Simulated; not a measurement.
The numbers below are computed, except where a source is named.
Ru V, 40 electrons, occupied as [Ar] 3d10 4s1.5 4p6 4d4 4f0.5 (fractional occupations, a model configuration).

Level of theory: scalar-relativistic Kohn-Sham, SCAN, spin-unpolarised, spherical densities, finite nucleus; meta-GGA in the generalised Kohn-Sham scheme; Fermi nuclear charge, rms radius 4.4809 fm (a radial shooting solver on a logarithmic mesh with Libxc functionals).

Energy parts (eV):
total: -123155.274
kinetic: 127361.788
electron-nucleus: -294807.809
Hartree: 47887.832
exchange-correlation: -3597.085

Orbitals (lengths in bohr, moments of r in powers of bohr):
1s: occ. 2; eigenvalue (eV) -22042.58; <r^4> 5.920e-06; <r^2> 0.001510
2s: occ. 2; eigenvalue (eV) -3234.342; <r^4> 0.001075; <r^2> 0.02498
2p: occ. 6; eigenvalue (eV) -2899.633; <r^4> 0.0007723; <r^2> 0.01969
3s: occ. 2; eigenvalue (eV) -623.6233; <r^4> 0.05241; <r^2> 0.1844
3p: occ. 6; eigenvalue (eV) -512.5224; <r^4> 0.05721; <r^2> 0.1879
3d: occ. 10; eigenvalue (eV) -334.7632; <r^4> 0.05908; <r^2> 0.1760
4s: occ. 1.5; eigenvalue (eV) -133.7518; <r^4> 1.879; <r^2> 1.129
4p: occ. 6; eigenvalue (eV) -101.9128; <r^4> 2.737; <r^2> 1.341
4d: occ. 4; eigenvalue (eV) -55.1741; <r^4> 7.234; <r^2> 2.080
4f: occ. 0.5; eigenvalue (eV) -19.1556; <r^4> 159.1; <r^2> 9.606

The highest occupied level is 4f at -19.156 eV. The electron density at the nucleus is 1.123e+05 e/bohr^3 (large components only). Summed over all electrons, <r^2> = 26.29 bohr^2, which gives a Langevin (diamagnetic) susceptibility term of -20.8 x 10^-6 cm^3/mol.

Cost: the calculation behind this took 0.15 s on one thread of Arm Neoverse N1. The host was shared with other jobs, which can slow a run.
